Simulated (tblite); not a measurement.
A geometry optimisation, step by step.

Compound: C2F3N2O2S (charge -1).
Bonds: N1–C2 (triple), C2–N3, N3–S4, S4–O5 (double), S4–O6 (double), S4–C7, C7–F8, C7–F9, C7–F10.
Bond orders are those of one Lewis drawing.

Computed with GFN2-xTB (tblite), gas phase: L-BFGS steps from a force-field or distance-geometry start until the largest atomic force falls under 0.01 eV/Å. 14 of its 88 geometries are shown.

Step 0: E = -976.3572 eV, largest atomic force 5.980 eV/Å
```
atom  x, y, z in Å  |  force x, y, z in eV/Å
N1      2.300   -1.786    0.525   -0.556   2.167  -0.169
C2      1.921   -0.679    0.416   -1.405   2.419  -0.319
N3      1.511    0.639    0.294   -1.651  -3.294   0.039
S4     -0.120    1.083   -0.101    4.654   3.753   0.125
O5     -0.058    1.663   -1.475   -0.643  -1.251   2.019
O6     -0.721    2.035    0.891    0.955  -2.314  -1.631
C7     -1.042   -0.436   -0.169   -1.083  -1.971   0.814
F8     -0.949   -1.045    1.084   -0.528   0.644  -1.827
F9     -0.450   -1.275   -1.065   -1.448   0.819   0.864
F10    -2.383   -0.193   -0.422    1.706  -0.974   0.085
```

Step 7: E = -977.6680 eV, largest atomic force 0.365 eV/Å
```
atom  x, y, z in Å  |  force x, y, z in eV/Å
N1      2.285   -1.660    0.519    0.063  -0.170   0.000
C2      1.824   -0.608    0.396   -0.050   0.360  -0.032
N3      1.422    0.608    0.319    0.127   0.049   0.121
S4      0.016    1.117   -0.108    0.133   0.139  -0.185
O5     -0.039    1.629   -1.456    0.009  -0.101   0.085
O6     -0.611    1.943    0.887    0.058   0.108   0.148
C7     -1.025   -0.438   -0.136   -0.185  -0.277  -0.081
F8     -0.996   -1.057    1.048   -0.002  -0.064   0.062
F9     -0.550   -1.278   -1.057    0.030  -0.201  -0.096
F10    -2.318   -0.254   -0.433   -0.184   0.158  -0.024
```

Step 13: E = -977.6934 eV, largest atomic force 0.135 eV/Å
```
atom  x, y, z in Å  |  force x, y, z in eV/Å
N1      2.276   -1.640    0.506    0.085  -0.086  -0.025
C2      1.846   -0.573    0.397   -0.017   0.097   0.003
N3      1.447    0.644    0.349    0.014   0.010   0.008
S4      0.032    1.116   -0.101   -0.023  -0.026  -0.014
O5     -0.033    1.612   -1.452    0.034  -0.036  -0.041
O6     -0.579    1.956    0.895   -0.078  -0.038  -0.002
C7     -1.042   -0.465   -0.151    0.039  -0.008   0.072
F8     -1.018   -1.083    1.037   -0.067  -0.019   0.006
F9     -0.585   -1.331   -1.065   -0.113   0.074   0.009
F10    -2.335   -0.233   -0.438    0.127   0.031  -0.016
```

Step 20: E = -977.7079 eV, largest atomic force 0.167 eV/Å
```
atom  x, y, z in Å  |  force x, y, z in eV/Å
N1      2.311   -1.612    0.470    0.092  -0.051   0.000
C2      1.883   -0.540    0.400   -0.057   0.083  -0.044
N3      1.469    0.674    0.385   -0.052  -0.032   0.072
S4      0.044    1.097   -0.093   -0.063  -0.099   0.003
O5     -0.011    1.558   -1.458    0.008  -0.023  -0.002
O6     -0.616    1.932    0.875    0.038   0.006  -0.016
C7     -1.040   -0.481   -0.133    0.002   0.073  -0.046
F8     -1.078   -1.126    1.044   -0.013   0.045  -0.160
F9     -0.648   -1.351   -1.073    0.014  -0.005   0.109
F10    -2.305   -0.146   -0.438    0.032   0.003   0.085
```

Step 27: E = -977.7191 eV, largest atomic force 0.225 eV/Å
```
atom  x, y, z in Å  |  force x, y, z in eV/Å
N1      2.397   -1.581    0.422   -0.015   0.209  -0.083
C2      1.918   -0.528    0.386    0.002  -0.113   0.049
N3      1.435    0.659    0.473    0.022  -0.050  -0.023
S4      0.041    1.082   -0.089    0.041  -0.108   0.050
O5      0.013    1.491   -1.472    0.080   0.035   0.128
O6     -0.637    1.934    0.852    0.028   0.042  -0.144
C7     -1.047   -0.474   -0.132   -0.113  -0.046   0.004
F8     -1.121   -1.137    1.028    0.027   0.008   0.146
F9     -0.696   -1.364   -1.065    0.065   0.019  -0.086
F10    -2.294   -0.079   -0.426   -0.137   0.004  -0.040
```

Step 33: E = -977.7571 eV, largest atomic force 0.919 eV/Å
```
atom  x, y, z in Å  |  force x, y, z in eV/Å
N1      2.661   -1.425    0.228    0.375  -0.577  -0.113
C2      1.978   -0.512    0.392    0.315  -0.269  -0.189
N3      1.307    0.518    0.700   -0.485   0.690   0.366
S4      0.046    1.015   -0.055   -0.059   0.451  -0.207
O5      0.184    1.355   -1.446    0.219  -0.194  -0.341
O6     -0.630    2.010    0.723   -0.214  -0.019   0.384
C7     -1.149   -0.459   -0.122    0.083   0.106  -0.044
F8     -1.202   -1.111    1.048   -0.162  -0.049  -0.068
F9     -0.801   -1.340   -1.067    0.017  -0.072   0.081
F10    -2.387   -0.045   -0.426   -0.089  -0.067   0.132
```

Step 40: E = -977.8065 eV, largest atomic force 0.129 eV/Å
```
atom  x, y, z in Å  |  force x, y, z in eV/Å
N1      2.788   -1.314    0.119   -0.052   0.070   0.044
C2      2.033   -0.480    0.386   -0.009   0.064  -0.024
N3      1.240    0.444    0.812    0.039  -0.112  -0.051
S4      0.065    0.999   -0.049    0.007  -0.065   0.020
O5      0.326    1.246   -1.445   -0.031  -0.002   0.047
O6     -0.644    2.016    0.678    0.015  -0.017  -0.011
C7     -1.199   -0.442   -0.114    0.003  -0.004  -0.005
F8     -1.291   -1.112    1.046    0.023   0.042   0.020
F9     -0.870   -1.339   -1.053   -0.016  -0.003  -0.005
F10    -2.439   -0.013   -0.402    0.021   0.026  -0.036
```

Step 47: E = -977.8092 eV, largest atomic force 0.088 eV/Å
```
atom  x, y, z in Å  |  force x, y, z in eV/Å
N1      2.824   -1.275    0.099    0.007   0.055   0.014
C2      2.050   -0.463    0.380    0.023  -0.085  -0.004
N3      1.224    0.415    0.832    0.013   0.013  -0.005
S4      0.066    0.982   -0.043    0.019  -0.021   0.003
O5      0.345    1.215   -1.437   -0.021   0.044  -0.007
O6     -0.643    2.007    0.672    0.002  -0.018  -0.009
C7     -1.209   -0.441   -0.116    0.005   0.013   0.001
F8     -1.312   -1.099    1.049   -0.019   0.007   0.027
F9     -0.901   -1.350   -1.050    0.014  -0.024  -0.006
F10    -2.436    0.014   -0.411   -0.044   0.016  -0.015
```

Step 54: E = -977.8128 eV, largest atomic force 0.152 eV/Å
```
atom  x, y, z in Å  |  force x, y, z in eV/Å
N1      2.917   -1.208    0.082    0.096  -0.117  -0.017
C2      2.083   -0.466    0.378   -0.048   0.122   0.000
N3      1.210    0.359    0.839   -0.032   0.003  -0.036
S4      0.072    0.957   -0.042   -0.033  -0.007   0.002
O5      0.359    1.210   -1.431    0.017  -0.004   0.013
O6     -0.636    1.976    0.681    0.017   0.028   0.025
C7     -1.236   -0.435   -0.123   -0.005  -0.013   0.006
F8     -1.365   -1.051    1.062   -0.040  -0.007   0.009
F9     -0.950   -1.385   -1.024    0.024  -0.001   0.001
F10    -2.447    0.047   -0.444    0.004  -0.003  -0.004
```

Step 60: E = -977.8152 eV, largest atomic force 0.042 eV/Å
```
atom  x, y, z in Å  |  force x, y, z in eV/Å
N1      2.966   -1.192    0.093    0.001   0.002  -0.024
C2      2.111   -0.463    0.362   -0.003  -0.009   0.013
N3      1.209    0.332    0.818    0.011   0.016   0.009
S4      0.068    0.949   -0.042    0.000   0.009   0.005
O5      0.347    1.225   -1.429   -0.017  -0.038  -0.002
O6     -0.625    1.963    0.703    0.004  -0.001   0.019
C7     -1.250   -0.434   -0.122   -0.009   0.010  -0.004
F8     -1.413   -1.028    1.070   -0.006   0.000  -0.003
F9     -0.956   -1.404   -1.001    0.011   0.020   0.015
F10    -2.449    0.057   -0.474    0.007  -0.009  -0.027
```

Step 67: E = -977.8167 eV, largest atomic force 0.033 eV/Å
```
atom  x, y, z in Å  |  force x, y, z in eV/Å
N1      2.999   -1.169    0.078   -0.021   0.022  -0.014
C2      2.132   -0.456    0.353    0.002  -0.031  -0.002
N3      1.217    0.319    0.816   -0.017  -0.008   0.011
S4      0.068    0.937   -0.033    0.002   0.012   0.002
O5      0.334    1.203   -1.424   -0.004   0.020  -0.005
O6     -0.612    1.954    0.721    0.005   0.015  -0.012
C7     -1.264   -0.430   -0.118    0.014  -0.008   0.005
F8     -1.465   -1.010    1.075   -0.014  -0.013   0.006
F9     -0.952   -1.408   -0.980    0.015  -0.019   0.013
F10    -2.448    0.065   -0.511    0.018   0.010  -0.003
```

Step 74: E = -977.8180 eV, largest atomic force 0.028 eV/Å
```
atom  x, y, z in Å  |  force x, y, z in eV/Å
N1      3.013   -1.150    0.053   -0.026   0.010   0.002
C2      2.135   -0.457    0.346    0.005  -0.007  -0.020
N3      1.211    0.301    0.821    0.009   0.000   0.006
S4      0.068    0.934   -0.025    0.006  -0.013   0.008
O5      0.326    1.194   -1.419    0.011   0.009   0.005
O6     -0.599    1.960    0.728   -0.014  -0.008   0.001
C7     -1.267   -0.429   -0.110    0.012   0.004  -0.002
F8     -1.511   -1.002    1.080    0.005   0.018   0.005
F9     -0.932   -1.417   -0.953    0.004  -0.011   0.006
F10    -2.435    0.071   -0.543   -0.011  -0.002  -0.010
```

Step 80: E = -977.8189 eV, largest atomic force 0.189 eV/Å
```
atom  x, y, z in Å  |  force x, y, z in eV/Å
N1      3.037   -1.115    0.017    0.124  -0.132  -0.055
C2      2.139   -0.460    0.329   -0.078   0.104   0.027
N3      1.199    0.262    0.827   -0.028   0.031   0.024
S4      0.070    0.925   -0.015   -0.019   0.017  -0.011
O5      0.338    1.200   -1.404    0.012  -0.003   0.004
O6     -0.592    1.948    0.746   -0.007  -0.010   0.013
C7     -1.275   -0.425   -0.111   -0.028   0.002   0.000
F8     -1.557   -0.951    1.091    0.006   0.000  -0.002
F9     -0.922   -1.445   -0.907   -0.004  -0.002   0.010
F10    -2.428    0.064   -0.596    0.024  -0.008  -0.010
```

Step 87: E = -977.8215 eV, largest atomic force 0.008 eV/Å
```
atom  x, y, z in Å  |  force x, y, z in eV/Å
N1      2.979   -1.161   -0.034   -0.003  -0.002  -0.002
C2      2.121   -0.463    0.302    0.002   0.006   0.005
N3      1.221    0.295    0.822   -0.001  -0.004   0.000
S4      0.066    0.943    0.003    0.002  -0.002  -0.002
O5      0.318    1.248   -1.382   -0.002   0.002  -0.003
O6     -0.610    1.938    0.788    0.002  -0.003   0.000
C7     -1.255   -0.431   -0.108    0.002   0.001  -0.001
F8     -1.599   -0.904    1.101    0.000   0.000   0.000
F9     -0.851   -1.483   -0.834    0.001   0.001   0.002
F10    -2.381    0.024   -0.679   -0.003   0.001   0.000
```

Q: Summarise the path.

A: The energy falls by 33.77 kcal/mol from step 0 to step 87; nine tenths of that is first reached at step 9. It rises by more than 0.2 meV at steps 33 and 34. The largest force goes from 5.980 to 0.008 eV/Å. Among the bonds N3–S4 changes most, from 1.735 to 1.557 Å; the atoms move by 0.550 Å rms after alignment.

Q: Follow the three bonds and two angles with the largest change from start to end.

A: 
```tsv
step	E above end (kcal/mol)	largest force (eV/Å)	N3–S4 (Å)	S4–C7 (Å)	C2–N3 (Å)	N3–S4–O5 (°)	O6–S4–C7 (°)
0	33.77	5.980	1.735	1.779	1.386	105.7	111.0
4	5.40	1.358	1.571	1.887	1.285	113.9	103.5
8	3.38	0.226	1.555	1.881	1.281	114.2	104.2
11	3.11	0.195	1.557	1.908	1.281	114.5	104.7
15	2.89	0.130	1.559	1.909	1.282	114.5	105.2
19	2.67	0.134	1.562	1.916	1.283	114.3	103.8
23	2.52	0.092	1.560	1.903	1.282	114.4	103.3
26	2.43	0.186	1.561	1.899	1.283	115.3	103.2
30	1.96	0.271	1.560	1.902	1.286	118.7	104.3
34	1.58	2.226	1.561	1.900	1.295	118.0	104.7
38	0.43	0.476	1.560	1.912	1.289	117.6	103.3
42	0.32	0.047	1.558	1.914	1.287	117.4	103.0
45	0.30	0.071	1.559	1.912	1.288	117.4	102.8
49	0.26	0.075	1.557	1.910	1.288	117.2	102.8
53	0.21	0.088	1.558	1.910	1.289	117.8	101.8
57	0.17	0.061	1.558	1.912	1.286	117.6	101.5
61	0.14	0.041	1.556	1.912	1.286	117.8	101.6
64	0.13	0.089	1.557	1.912	1.287	117.7	101.6
68	0.11	0.031	1.557	1.910	1.286	117.7	101.6
72	0.09	0.035	1.557	1.910	1.286	118.0	102.0
76	0.08	0.030	1.557	1.910	1.286	117.8	102.0
79	0.07	0.095	1.557	1.909	1.286	117.9	101.9
83	0.00	0.078	1.558	1.909	1.288	117.6	101.7
87	0.00	0.008	1.557	1.909	1.287	117.6	101.8
```

The cost below is that of the whole relaxation. Hardware: one thread, Arm Neoverse N1 (aarch64), shared host with 64 logical CPUs at a one-minute load of 117. Cost: 0.85 s wall.
